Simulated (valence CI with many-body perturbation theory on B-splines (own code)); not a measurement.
## Md LXIII: calculated level list

Method: relativistic CI+MBPT: three valence electrons over a frozen Dirac-Fock core [Kr], radial functions for each j: 9 s, 9 p, 10 d, 8 f, 5 g, 3 h, 1 i, with the one-electron correlation potential Σ1, the two-electron term Σ2, the three-electron term Σ3, Breit, model QED; selected CI, second order for the rest (own B-spline code, finite nucleus).

No measured spectrum was set against this ion. As an estimate, large intervals hold to a few tenths of a per cent, small ones and those within an open d or f shell to about a per cent. The list stops below the first excitations out of the core. Only levels of the ground parity were solved; by the run's estimate the other parity begins above the list, which can be wrong where configurations are misplaced.

Levels 1 to 16 of 16, with energies above the lowest level, (4d3/2^3) J=3/2. "Leading %" is the weight of the configuration and term that name the level; weights of strongly mixed levels are sums over their largest components and can fall short. In the jj column 3d3/2^4 stands for four electrons in 3d with j = 3/2. Lifetimes count E1, E2, E3, M1 and M2 decay at the calculated energies, and are blank where another channel may lead or the interval is too uncertain; long ones can be off by a factor of two.

```csv
No.,Configuration,Term,J,E (cm⁻¹),Leading %,Second component,g,Lifetime,Leading jj
1,4d³,²D,3/2,0,43,38 % 4d³ ⁴F,0.758,,4d3/2^3 (100 %)
2,4d³,⁴F,5/2,724320,78,19 % 4d³ ²D,1.060,124 ns,4d3/2^2 4d5/2 (100 %)
3,4d³,⁴P,3/2,750410,38,35 % 4d³ ⁴F,1.149,160 ns,4d3/2^2 4d5/2 (100 %)
4,4d³,²H,9/2,774860,50,40 % 4d³ ²G,1.021,,4d3/2^2 4d5/2 (100 %)
5,4d³,²G,7/2,777790,51,25 % 4d³ ⁴F,1.028,85.3 μs,4d3/2^2 4d5/2 (99 %)
6,4d³,⁴P,1/2,778260,55,44 % 4d³ ²P,1.767,430 ns,4d3/2^2 4d5/2 (100 %)
7,4d³,²D,5/2,897000,52,25 % 4d³ ²F,1.196,1.96 μs,4d3/2^2 4d5/2 (99 %)
8,4d³,⁴F,7/2,1490700,73,25 % 4d³ ²G,1.140,74.3 ns,4d3/2 4d5/2^2 (100 %)
9,4d³,⁴F,9/2,1517800,47,39 % 4d³ ²H,1.127,125 ns,4d3/2 4d5/2^2 (100 %)
10,4d³,⁴P,3/2,1538000,40,36 % 4d³ ²D,1.091,69.0 ns,4d3/2 4d5/2^2 (100 %)
11,4d³,²P,1/2,1553400,55,45 % 4d³ ⁴P,1.551,101 ns,4d3/2 4d5/2^2 (100 %)
12,4d³,⁴P,5/2,1553900,49,30 % 4d³ ²D,1.337,117 ns,4d3/2 4d5/2^2 (99 %)
13,4d³,²H,11/2,1563500,100,,1.081,334 ns,4d3/2 4d5/2^2 (100 %)
14,4d³,²F,7/2,1603800,73,24 % 4d³ ²G,1.072,263 ns,4d3/2 4d5/2^2 (100 %)
15,4d³,²F,5/2,1606500,46,41 % 4d³ ²D,1.067,202 ns,4d3/2 4d5/2^2 (100 %)
16,4d³,²D,3/2,1705700,85,11 % 4d³ ²P,0.844,160 ns,4d3/2 4d5/2^2 (99 %)
```

The ionisation energy to 4d² ³F2 of the next ion comes out as 4195.8 eV (NIST: 4194 ± 15 eV (theoretical)). All 16 levels together are meant to be complete up to 1714500 cm⁻¹.

Run time: the run behind this took 52 s (wall time) on one thread of Arm Neoverse V2. The host was shared, so the time is rough.
